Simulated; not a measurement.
A set of 12 reactions (redistribution), with CCSD(T)/CBS values in kJ/mol:

```json
{"reaction": "`[F][Ge]([F])([Cl])[I]` + `C[O][GeH]([Cl])[SeH]` → `[F][GeH]([Cl])[I]` + `C[O][Ge]([F])([Cl])[SeH]`", "ΔE": "-8.1"}
{"reaction": "`C=C[SiH](O)F` + `C[O][Al]([NH2])[NH2]` → `C=C[Si](N)(O)F` + `C[O][AlH][NH2]`", "ΔE": "7.6"}
{"reaction": "`C[Se][SiH2][Se]C` + `[Cl][SnH2][Cl]` → `C[Se][SnH2][Cl]` + `C[Se][SiH2]Cl`", "ΔE": "-26.0"}
{"reaction": "`[F][Ge]([F])([Cl])[I]` + `[Cl][Ge]([Cl])([Cl])[I]` → `[F][Ge]([F])([I])[I]` + `[Cl][Ge]([Cl])([Cl])[Cl]`", "ΔE": "1.6"}
{"reaction": "`[F][Ge]([F])([Cl])[I]` + `[OH][Ti]([OH])([F])[F]` → `[F][Ge]([F])([F])[Cl]` + `[OH][Ti]([OH])([F])[I]`", "ΔE": "37.6"}
{"reaction": "`[F][Ge]([F])([Cl])[I]` + `N#[C][SnH3]` → `N#[C][Ge]([F])([F])[Cl]` + `[SnH3][I]`", "ΔE": "-7.5"}
{"reaction": "`C=C[SiH](O)F` + `[OH][GeH2][SiH](O)Cl` → `C=C[Si@H](O)[Si@@H](O)Cl` + `[OH][GeH2][F]`", "ΔE": "108.0"}
{"reaction": "`C[Se][SiH2][Se]C` + `OB[SiH3]` → `C[Se][SiH2]O` + `C[Se]B[SiH3]`", "ΔE": "1.7"}
{"reaction": "`C=C[SiH](O)F` + `[OH][Cd][F]` → `C=C[SiH](F)F` + `[OH][Cd][OH]`", "ΔE": "-13.3"}
{"reaction": "`[F][Ge]([F])([Cl])[I]` + `F[SiH](Cl)[O][GeH3]` → `[F][Ge]([F])([F])[I]` + `Cl[SiH](Cl)[O][GeH3]`", "ΔE": "59.8"}
{"reaction": "`C=C[SiH](O)F` + `BOB[SiH3]` → `BO[SiH](F)C=C` + `OB[SiH3]`", "ΔE": "-28.2"}
{"reaction": "`[F][Ge]([F])([Cl])[I]` + `[Cl][Y]` → `[F][Ge]([Cl])([Cl])[I]` + `[F][Y]`", "ΔE": "-27.4"}
```

Isolated molecules relaxed with PBE0-D4/def2-TZVP; ΔE leaves out vibrations. CCSD(T)/CBS adds triple-zeta CCSD(T) − MP2 to the extrapolated MP2 energy (def2 sets, frozen cores). This one scheme is used for every species. Functionals use def2-TZVPP. def2 core potentials past Kr. For Cd, Ge, I, Se, Sn, Ti, Y outer-core shells are correlated without core-valence functions, which leaves a few kJ/mol of doubt a bond. Scalar relativity is left out up to krypton. Each species was taken in one conformer, which may not be the lowest.

(1) Give the mean, mean absolute and largest difference (level minus CCSD(T)/CBS, kJ/mol) for: PBE-D4, r2SCAN-D4, ωB97X-V, B2PLYP, HF/def2-TZVPP, MP2/def2-TZVPP, SCS-MP2/def2-TZVPP, CCSD/def2-TZVPP, CCSD(T)/def2-TZVPP, HF/def2-QZVPP, MP2/def2-QZVPP, SCS-MP2/def2-QZVPP, MP2/CBS(def2), CCSD/CBS(def2). (Estimate.)

The largest T1 diagnostic in the set is 0.023, for `[OH][Ti]([OH])([F])[F]` (customary mark 0.02).

CCSD(T)/CBS is a level of theory with its own doubt, and the functionals carry their triple-zeta basis error, so these figures describe this set and don't rank the functionals.

## Answers

(1) The program gave:
```json
{"level": "PBE-D4", "mean": "-0.4", "mean absolute": "6.6", "largest": "14.7"}
{"level": "r2SCAN-D4", "mean": "-0.1", "mean absolute": "2.7", "largest": "5.6"}
{"level": "ωB97X-V", "mean": "0.8", "mean absolute": "4.4", "largest": "11.1"}
{"level": "B2PLYP", "mean": "-0.5", "mean absolute": "1.2", "largest": "2.4"}
{"level": "HF/def2-TZVPP", "mean": "2.2", "mean absolute": "5.7", "largest": "19.0"}
{"level": "MP2/def2-TZVPP", "mean": "-1.8", "mean absolute": "2.7", "largest": "-12.6"}
{"level": "SCS-MP2/def2-TZVPP", "mean": "-1.2", "mean absolute": "2.4", "largest": "-8.6"}
{"level": "CCSD/def2-TZVPP", "mean": "0.4", "mean absolute": "1.4", "largest": "6.0"}
{"level": "CCSD(T)/def2-TZVPP", "mean": "-0.6", "mean absolute": "2.5", "largest": "-6.1"}
{"level": "HF/def2-QZVPP", "mean": "1.9", "mean absolute": "5.5", "largest": "17.1"}
{"level": "MP2/def2-QZVPP", "mean": "-1.5", "mean absolute": "2.2", "largest": "-9.5"}
{"level": "SCS-MP2/def2-QZVPP", "mean": "-1.0", "mean absolute": "1.6", "largest": "-6.2"}
{"level": "MP2/CBS(def2)", "mean": "-1.2", "mean absolute": "2.1", "largest": "-6.5"}
{"level": "CCSD/CBS(def2)", "mean": "1.0", "mean absolute": "1.5", "largest": "6.4"}
```

Wall-clock times of runs on species here (2 to 14 atoms): PBE-D4/def2-TZVPP single point (38 runs), 0.5 to 7.5 s each on 2 to 4 threads, plus one NVIDIA H100 GPU for 3 of the runs; r2SCAN-D4/def2-TZVPP single point (38 runs), 0.9 to 10 s each on 2 to 4 threads, plus one NVIDIA H100 GPU for 3 of the runs; wB97X-V/def2-TZVPP single point (38 runs), 1.2 to 18 s each on 2 to 4 threads, plus one NVIDIA H100 GPU for 3 of the runs; MP2/def2-QZVPP single point (34 runs), 1.9 to 34 s each on 2 to 4 threads, plus one NVIDIA H100 GPU for 5 of the runs; PBE0-D4/def2-TZVP relaxation (38 runs), 4 s to 2.1 min each on 2 to 4 threads, plus one NVIDIA H100 GPU for 6 of the runs; PBE0-D4/def2-TZVP vibrational analysis (31 runs), 9.5 s to 3.8 min each on 2 to 4 threads, plus one NVIDIA H100 GPU for 2 of the runs. They ran on various AMD EPYC, Arm Neoverse and Intel Xeon processors (where recorded). Some hosts and some GPUs were shared, and the program was a development build.
